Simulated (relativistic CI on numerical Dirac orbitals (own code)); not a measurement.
## Inner-shell lines of Sb²⁵⁺

These numbers are calculated, not measured: Dirac-Coulomb-Breit CI, separate exchange-only KLI orbitals for each configuration, model QED (radiative potential, 1s self-energy scaled to tabulated hydrogen-like ionisation energies), unscaled Slater integrals (own radial code, finite nucleus).

CI space (outside the closed core 1s2 2s2 3s2 3p6): 2p6 3d8, 2p5 3d9, 2p5 3d8 4s, 2p5 3d8 4d. Levels of other configurations are missing.

The table holds the strongest lines. The upper levels have an inner-shell vacancy. Auger decay, open to those above the ionisation limit, is not computed, and radiative decays to configurations outside the model are missing too. Absolute energies can be off by a few tenths of a per cent, so close lines can change order. LS names give the leading component, which can be well under half, for lower levels too. Brackets number the levels in order of energy.

```tsv
E (eV)	Upper	Lower	A (s⁻¹)	gA (s⁻¹)
3652.7	2p5 3d9 3D°_2 [14]	2p6 3d8 1D_2 [8]	4.58e+13	2.29e+14
3657.0	2p5 3d9 1D°_2 [11]	2p6 3d8 1D_2 [2]	1.79e+14	8.94e+14
3659.3	2p5 3d9 3F°_4 [10]	2p6 3d8 3F_4 [1]	9.97e+13	8.97e+14
3660.7	2p5 3d9 3P°_1 [13]	2p6 3d8 3P_0 [5]	9.31e+13	2.79e+14
3662.9	2p5 3d9 1F°_3 [17]	2p6 3d8 1G_4 [7]	2.41e+14	1.68e+15
3663.2	2p5 3d9 3P°_0 [16]	2p6 3d8 3P_1 [6]	2.52e+14	2.52e+14
3666.5	2p5 3d9 3D°_1 [15]	2p6 3d8 3P_2 [4]	1.81e+14	5.42e+14
3666.7	2p5 3d9 3D°_2 [14]	2p6 3d8 3F_3 [3]	2.04e+14	1.02e+15
3667.9	2p5 3d9 3D°_3 [12]	2p6 3d8 3F_4 [1]	2.76e+14	1.93e+15
3670.0	2p5 3d9 3P°_1 [13]	2p6 3d8 1D_2 [2]	1.17e+14	3.52e+14
3672.8	2p5 3d9 1F°_3 [17]	2p6 3d8 3F_3 [3]	4.59e+13	3.21e+14
3892.4	2p5 3d9 3D°_1 [21]	2p6 3d8 1S_0 [9]	8.38e+13	2.51e+14
3897.9	2p5 3d9 3F°_2 [20]	2p6 3d8 1D_2 [8]	1.28e+14	6.41e+14
3898.7	2p5 3d9 3P°_2 [18]	2p6 3d8 3P_1 [6]	8.92e+13	4.46e+14
3899.5	2p5 3d9 3F°_3 [19]	2p6 3d8 1G_4 [7]	1.97e+14	1.38e+15
3902.3	2p5 3d9 3P°_2 [18]	2p6 3d8 3P_2 [4]	9.57e+13	4.79e+14
3907.5	2p5 3d9 3P°_2 [18]	2p6 3d8 3F_3 [3]	9.22e+13	4.61e+14
3909.5	2p5 3d9 3F°_3 [19]	2p6 3d8 3F_3 [3]	7.68e+13	5.38e+14
3909.6	2p5 3d9 3D°_1 [21]	2p6 3d8 1D_2 [8]	2.14e+14	6.43e+14
4354.8	2p5 3d8 4d 3F°_4 [113]	2p6 3d8 3F_4 [1]	2.84e+13	2.56e+14
4356.1	2p5 3d8 4d 3G°_5 [119]	2p6 3d8 3F_4 [1]	2.11e+13	2.32e+14
4361.1	2p5 3d8 4d 1F°_3 [265]	2p6 3d8 1G_4 [7]	5.51e+13	3.86e+14
4362.8	2p5 3d8 4d 3G°_5 [272]	2p6 3d8 1G_4 [7]	1.89e+13	2.08e+14
4366.0	2p5 3d8 4d 3G°_5 [170]	2p6 3d8 3F_4 [1]	2.20e+13	2.42e+14
4367.1	2p5 3d8 4d 1P°_1 [326]	2p6 3d8 1S_0 [9]	8.97e+13	2.69e+14
4369.1	2p5 3d8 4d 3H°_5 [296]	2p6 3d8 1G_4 [7]	2.08e+13	2.29e+14
4369.4	2p5 3d8 4d 1H°_5 [298]	2p6 3d8 1G_4 [7]	2.79e+13	3.07e+14
4369.5	2p5 3d8 4d 3F°_3 [315]	2p6 3d8 1D_2 [8]	4.76e+13	3.33e+14
4372.0	2p5 3d8 4d 1G°_4 [311]	2p6 3d8 1G_4 [7]	2.87e+13	2.58e+14
4608.9	2p5 3d8 4d 3D°_3 [375]	2p6 3d8 3F_4 [1]	3.80e+13	2.66e+14
4609.4	2p5 3d8 4d 3G°_5 [379]	2p6 3d8 3F_4 [1]	4.20e+13	4.62e+14
4610.4	2p5 3d8 4d 1H°_5 [466]	2p6 3d8 1G_4 [7]	3.71e+13	4.08e+14
4610.8	2p5 3d8 4d 3G°_4 [388]	2p6 3d8 3F_4 [1]	2.35e+13	2.12e+14
4612.7	2p5 3d8 4d 3G°_3 [485]	2p6 3d8 1D_2 [8]	3.28e+13	2.30e+14
4613.6	2p5 3d8 4d 3G°_4 [475]	2p6 3d8 1G_4 [7]	2.74e+13	2.47e+14
```

The run behind this took 0.96 s of wall time on one thread (processor not recorded).
